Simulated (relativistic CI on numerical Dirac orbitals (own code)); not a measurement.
Mc LXVIII: computed level list

Method of calculation: Dirac-Coulomb-Breit CI, orbitals from a KLI potential per configuration, QED by a radiative potential, unscaled Slater integrals (own radial code, finite nucleus).

CI space (outside the closed core [Ar] 3d10): 4s2.4p6.4d10.4f2, 4s2.4p6.4d9.4f3, 4s2.4p6.4d10.4f.5s, 4s2.4p5.4d10.4f3, 4s2.4p6.4d10.5s2, 4s2.4p6.4d10.4f.5p, 4s2.4p6.4d9.4f2.5s, 4s.4p6.4d10.4f3, 4s2.4p6.4d10.5s.5p, 4s2.4p6.4d10.4f.5d, 4s2.4p6.4d9.4f.5s2, 4s2.4p6.4d9.4f2.5p, 4s2.4p6.4d10.5s.5d, 4s2.4p6.4d10.5p2, 4s2.4p6.4d10.4f.5f, 4s2.4p6.4d9.4f.5s.5p. Levels of other configurations are missing.

The lowest level is 4s2.4p6.4d10.4f2 3H_4, with 78 % of that term; Hund's rules for 4s2.4p6.4d10.4f2 give 3H with J = 4, in agreement.

```
No.     Configuration  Term   J   E (eV)    %  Next component (%)  Landé g
  1  4s2.4p6.4d10.4f2    3H   4    0.000   78               20 1G    0.838
  2  4s2.4p6.4d10.4f2    3F   2    7.139   63               32 1D    0.805
  3  4s2.4p6.4d10.4f2    3P   0   25.720   67               33 1S         
  4  4s2.4p6.4d10.4f2    3H   5   51.895  100                        1.021
  5  4s2.4p6.4d10.4f2    1G   4   55.293   42               38 3F    1.045
  6  4s2.4p6.4d10.4f2    3F   3   55.979  100                        1.071
  7  4s2.4p6.4d10.4f2    1I   6   64.229   76               24 3H    1.029
  8  4s2.4p6.4d10.4f2    3P   2   64.673   52               28 3F    1.158
  9  4s2.4p6.4d10.4f2    3P   1   69.990  100                        1.490
 10  4s2.4p6.4d10.4f2    3H   6  107.722   76               24 1I    1.114
 11  4s2.4p6.4d10.4f2    3F   4  109.062   59               37 1G    1.130
 12  4s2.4p6.4d10.4f2    1D   2  119.095   49               42 3P    1.168
 13  4s2.4p6.4d10.4f2    1S   0  137.356   67               33 3P         
 14      4d9.4f3(2H°)   3G°   4  408.826   22              21 5H°    0.911
 15      4d9.4f3(4I°)   5H°   3  410.924   35              25 3G°    0.757
 16      4d9.4f3(4I°)   5G°   2  412.065   61              33 3F°    0.481
 17      4d9.4f3(2H°)   3H°   5  412.606   23              21 3I°    0.932
 18      4d9.4f3(4I°)   3L°   7  415.235   33              21 3K°    0.953
 19      4d9.4f3(4I°)   3K°   6  415.407   25              22 3I°    0.944
 20      4d9.4f3(2D°)   3D°   2  417.206   29              18 3P°    1.138
 21      4d9.4f3(2D°)   3P°   1  420.077   28              20 5D°    1.252
 22      4d9.4f3(2D°)   3G°   4  422.353   27              18 3F°    1.028
 23      4d9.4f3(2D°)   3F°   3  425.066   26              23 3D°    1.094
 24      4d9.4f3(2F°)   3P°   0  428.993   48              45 5D°         
 25      4d9.4f3(2F°)   3F°   3  434.870   24              16 5G°    1.021
 26      4d9.4f3(2F°)   3H°   5  435.539   25              18 3I°    1.005
 27      4d9.4f3(2F°)   3P°   1  437.388   25              20 5D°    1.309
 28      4d9.4f3(2F°)   3D°   2  438.941   23              15 3F°    1.080
 29      4d9.4f3(2F°)   3G°   4  439.796   23              20 3H°    1.012
 30      4d9.4f3(4I°)   5H°   5  458.009   39              16 5G°    1.072
 31      4d9.4f3(2G°)   3F°   4  461.153   22              15 5D°    1.140
 32      4d9.4f3(4I°)   5L°   8  461.598   45              30 3L°    1.045
 33      4d9.4f3(4I°)   5I°   6  461.786   38              20 5H°    1.079
 34      4d9.4f3(4I°)   5G°   3  462.132   26              17 3G°    1.067
 35      4d9.4f3(2K°)   3H°   4  462.789   36              34 5G°    0.962
 36      4d9.4f3(4I°)   5G°   3  462.978   30              19 5F°    1.083
 37      4d9.4f3(4I°)   5K°   7  463.159   41              18 3I°    1.056
 38      4d9.4f3(4I°)   3I°   5  465.526   31              24 3G°    1.016
 39      4d9.4f3(4F°)   5D°   2  467.294   32              23 5P°    1.529
 40      4d9.4f3(2G°)   3F°   3  467.717   30              19 3D°    1.021
 41      4d9.4f3(2K°)   3M°   9  467.796   35              23 1M°    1.044
 42      4d9.4f3(2K°)   3H°   4  467.911   28              22 1G°    1.002
 43      4d9.4f3(2G°)   3H°   6  468.420   29              29 3K°    1.020
 44      4d9.4f3(4F°)   5G°   5  468.749   30              19 3G°    1.133
 45      4d9.4f3(4F°)   3F°   2  469.554   27              13 5S°    1.178
 46      4d9.4f3(2K°)   3M°  10  469.651   37              30 3N°    1.042
 47      4d9.4f3(4I°)   3L°   7  469.757   33              32 3I°    1.030
 48      4d9.4f3(2K°)   3H°   5  470.252   28              25 3I°    1.031
 49      4d9.4f3(2P°)   3F°   4  470.532   27              22 5D°    1.216
 50      4d9.4f3(4I°)   5G°   2  470.881   30              26 3F°    0.786
 51      4d9.4f3(2K°)   3I°   6  471.603   32              26 3H°    1.043
 52      4d9.4f3(2G°)   3I°   7  472.016   40              33 3K°    1.087
 53      4d9.4f3(4D°)   3P°   0  472.022   45              36 5D°         
 54      4d9.4f3(4S°)   3D°   1  472.337   32              30 5D°    1.060
 55      4d9.4f3(2H°)   3K°   8  472.675   36              36 3L°    1.062
 56      4d9.4f3(2K°)   1I°   6  472.816   26              22 3K°    1.029
 57      4d9.4f3(4F°)   3H°   4  473.329   29              27 3F°    1.059
 58      4d9.4f3(4F°)   3G°   3  474.340   21              19 3D°    1.064
 59      4d9.4f3(4S°)   3D°   2  475.413   31              20 1D°    1.161
 60      4d9.4f3(2G°)   3I°   6  475.688   25              23 1I°    1.056
 61      4d9.4f3(2K°)   3H°   5  476.671   31              21 3I°    1.002
 62      4d9.4f3(4F°)   3F°   2  477.640   40              20 3D°    0.834
 63      4d9.4f3(2K°)   1L°   8  478.101   35              23 3L°    1.028
 64      4d9.4f3(2G°)   3D°   1  478.954   48              23 5D°    1.039
 65      4d9.4f3(2I°)   3G°   3  479.718   37              15 1F°    0.992
 66      4d9.4f3(2D°)   3S°   1  480.425   25              19 5D°    1.495
 67      4d9.4f3(2I°)   3H°   4  480.452   29              22 3G°    1.005
 68      4d9.4f3(4G°)   5I°   6  480.561   37              28 3I°    1.066
 69      4d9.4f3(4G°)   5D°   0  481.273   57              26 3P°         
 70      4d9.4f3(4F°)   5F°   4  482.224   21              18 5G°    1.139
```

Energies count from the lowest computed level; ° marks odd parity. Percentages are summed over parent terms; the parents shown are those of the largest component, closed shells are left out there.

The mean weight of the leading LS term, summed over parents, in these 70 levels is 39 %, and that of the leading jj configuration (from the same eigenvectors) 98 %, so jj coupling describes them better and the LS labels are nominal.

At this charge energies of transitions that change n are usually good to better than 1 %, and those within a shell (Δn = 0) to a few per cent.

LS names give the leading component of a level, which can be under half, so a name can repeat, a term be missing and a line seem to break the LS rules.

Cost: the run behind this took 1.3 s of wall time on one thread (processor not recorded).
